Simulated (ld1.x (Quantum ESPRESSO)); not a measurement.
## Pseudopotential generation for Kr (Z = 36): PAW, LDA (PZ), scalar-relativistic.

The input file (ld1.x (Quantum ESPRESSO) 7.5):

```
&input
   title='Kr', zed=36., rel=1, dft='PZ', iswitch=3,
   config='[Kr] 4f-2',
   nld=4, rlderiv=1.75, eminld=-8.0, emaxld=5.0, deld=0.04
 /
 &inputp
   pseudotype=3, lpaw=.true., tm=.true., lloc=-2, rcloc=0.95,
   nlcc=.true., new_core_ps=.true., rcore=0.40,
   which_augfun='PSQ', rmatch_augfun_nc=.true.,
   file_pseudopw='Kr.UPF', file_wfcaegen='ae.wfc', file_wfcncgen='nc.wfc', file_beta='beta', file_chi='chi', file_wfcusgen='us.wfc'
 /
8
4S  1  0   2.00   0.00  1.15  1.60  0.0
4S  1  0   0.00  -0.30  1.15  1.60  0.0
4P  2  1   6.00   0.00  1.00  1.15  0.0
4P  2  1   0.00   0.20  1.00  1.15  0.0
3D  3  2  10.00   0.00  0.65  0.90  0.0
3D  3  2   0.00  -4.40  0.65  0.90  0.0
4F  4  3  -2.00  -0.10  0.95  1.25  0.0
4F  4  3  -2.00   2.45  0.95  1.25  0.0
 &test
   configts(1)='3d10 4s2 4p6'
 /
```

Command:

```bash
ld1.x < Kr.in > Kr.out
```

Output (shortened: banner, matrices, multipoles, cross overlaps and the repeated all-electron block are left out):

```
[... start of the log left out ...]
     s(2P/2P) =  1.000000  <r> =   0.1602  <r2> =    0.0314  r(max) =   0.1229
     s(3S/3S) =  1.000000  <r> =   0.5314  <r2> =    0.3248  r(max) =   0.4684
     s(3P/3P) =  1.000000  <r> =   0.5414  <r2> =    0.3432  r(max) =   0.4625
     s(4S/4S) =  1.000000  <r> =   1.5682  <r2> =    2.8240  r(max) =   1.3384
     s(4P/4P) =  1.000000  <r> =   1.9446  <r2> =    4.4604  r(max) =   1.5550
     s(3D/3D) =  1.000000  <r> =   0.5563  <r2> =    0.3817  r(max) =   0.4082

     ------------------------ End of All-electron run ------------------------

     --------------------- Generating PAW atomic setup --------------------

      Generating local potential from pseudized AE potential:
      Matching radius rcloc =   0.9500
      Enforcing V''(0)=0 (lloc=-2)

      Local pseudo, rcloc= 0.943 Estimated cut-off energy=    34.92 Ry

      Computing core charge for nlcc:

       r > 0.40 : true rho core
      Core charge pseudized with two Bessel functions
      Integrated core pseudo-charge :   9.10
      Wfc-us  4S rcutus= 1.594  Estimated cut-off energy=    18.66 Ry
      Wfc-us  4S rcutus= 1.594  Estimated cut-off energy=    21.84 Ry
      Wfc-us  4P rcutus= 1.152  Estimated cut-off energy=    52.35 Ry
      Wfc-us  4P rcutus= 1.152  Estimated cut-off energy=    53.31 Ry
      Wfc-us  3D rcutus= 0.897  Estimated cut-off energy=   147.38 Ry
      Wfc-us  3D rcutus= 0.897  Estimated cut-off energy=   169.67 Ry
      l=   2 integral=    0.000002424 r(ikk)     1.016617623

 %%%%%%%%%%%%%%%%%%%%%%%%%%%%%%%%%%%%%%%%%%%%%%%%%%%%%%%%%%%%%%%%%%%%%%%%%%%%%%
     Error in routine compute_chi (1):
     chi too large beyond r_c
 %%%%%%%%%%%%%%%%%%%%%%%%%%%%%%%%%%%%%%%%%%%%%%%%%%%%%%%%%%%%%%%%%%%%%%%%%%%%%%

     stopping ...
```

The run stopped because the function χ = (ε − T − V_loc)φ does not vanish beyond the cutoff radius.

The run took about 0.07 s on one core of a shared server CPU.
